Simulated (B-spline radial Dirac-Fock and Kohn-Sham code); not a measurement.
## Energy-loss ionisation edge M2 of Rh

System: the Rh atom, configuration [Kr] 4d8 5s1. Level of theory: the first Born approximation with generalised oscillator strengths from a Dirac-Hartree-Slater potential (longitudinal and transverse terms; continuum final states only, so no white lines or fine structure); a radial B-spline solver. The edge is taken at 521.3 eV (tabulated value).

Generalised oscillator strength df/dE of the whole subshell in 10⁻³ per eV, against momentum transfer:

```tsv
q (1/a₀)	1 eV above	15 eV above	30 eV above	200 eV above
0.0400	1.02	1.44	1.53	1.25
0.0695	1.02	1.44	1.53	1.25
0.121	1.02	1.44	1.53	1.25
0.210	1.02	1.44	1.53	1.25
0.365	1.01	1.43	1.53	1.26
0.634	0.994	1.40	1.52	1.28
1.10	0.950	1.31	1.50	1.34
1.91	0.849	1.09	1.43	1.50
3.33	0.689	0.771	1.19	1.77
5.78	0.420	0.472	0.687	1.43
10.0	0.0943	0.113	0.141	0.307
17.5	0.00375	0.00577	0.00668	0.0113
30.3	0.000194	0.000218	0.000227	0.000304
```

As q goes to zero the values tend to the optical oscillator strength. At 200 eV above the edge the largest value on this grid is at q = 3.33 per a₀; a free electron at rest would take up the loss of 721 eV at q = 7.28 per a₀, where the Bethe ridge forms once the loss is well above the edge energy.

Values without a named source are computed, but for edge energies of neutral atoms, which are taken from tables.
